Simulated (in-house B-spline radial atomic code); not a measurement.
Orbital energies and mean radii along the 57-electron series, configuration 1s2 2s2 2p6 3s2 3p6 3d10 4s2 4p6 4d10 4f5/2(6) 4f7/2(5). The effective charge is n√(-2ε), a non-relativistic measure. Computed with an all-electron radial atomic-structure program (B-spline basis): Dirac-Hartree-Fock, jj configuration that fills j = l - 1/2 first, finite nuclei.

For ions that NIST doesn't list, the configuration is carried over from the isoelectronic series.

```
  ion    Z  energy of 4d5/2 (Eh)  mean radius of 4d5/2 (bohr)  energy of 4p1/2 (Eh)  mean radius of 4p1/2 (bohr)  energy of 4s1/2 (Eh)  mean radius of 4s1/2 (bohr)  energy of 4f7/2 (Eh)  mean radius of 4f7/2 (bohr)  effective charge of 4d5/2
Cn55+  112               -140.74                      0.25769               -189.61                      0.21992               -198.48                      0.22484                  -122                      0.23829                      67.11
Fl57+  114                     ?                            ?                     ?                            ?                     ?                            ?                     ?                            ?                          ?
Mc58+  115               -153.95                      0.24811               -209.66                      0.20898               -218.89                      0.21419               -134.23                      0.22893                     70.189
Lv59+  116                     ?                            ?                     ?                            ?                     ?                            ?                     ?                            ?                          ?
Ts60+  117               -163.08                      0.24211               -223.94                      0.20195               -233.36                      0.20736                -142.7                       0.2231                     72.241
Og61+  118               -167.75                      0.23921               -231.37                      0.19851               -240.86                      0.20403               -147.03                       0.2203                     73.266
```

Q: Fill in the row of Fl57+.

A: energy of 4d5/2 (Eh): -149.49; mean radius of 4d5/2 (bohr): 0.25123; energy of 4p1/2 (Eh): -202.8; mean radius of 4p1/2 (bohr): 0.21257; energy of 4s1/2 (Eh): -211.92; mean radius of 4s1/2 (bohr): 0.21768; energy of 4f7/2 (Eh): -130.09; mean radius of 4f7/2 (bohr): 0.23197; effective charge of 4d5/2: 69.163.

Q: Fill in the row of Lv59+.

A: energy of 4d5/2 (Eh): -158.49; mean radius of 4d5/2 (bohr): 0.24507; energy of 4p1/2 (Eh): -216.71; mean radius of 4p1/2 (bohr): 0.20544; energy of 4s1/2 (Eh): -226.03; mean radius of 4s1/2 (bohr): 0.21075; energy of 4f7/2 (Eh): -138.44; mean radius of 4f7/2 (bohr): 0.22598; effective charge of 4d5/2: 71.215.

Q: How does the screening of 4d5/2 change?

A: Z less the effective charge goes from 44.89 at Z = 112 to 44.73 at Z = 118.

Run times: 6 timed runs behind this needed 0.49 to 0.81 s of wall time each (median 0.79 s), on one thread (processor not recorded).
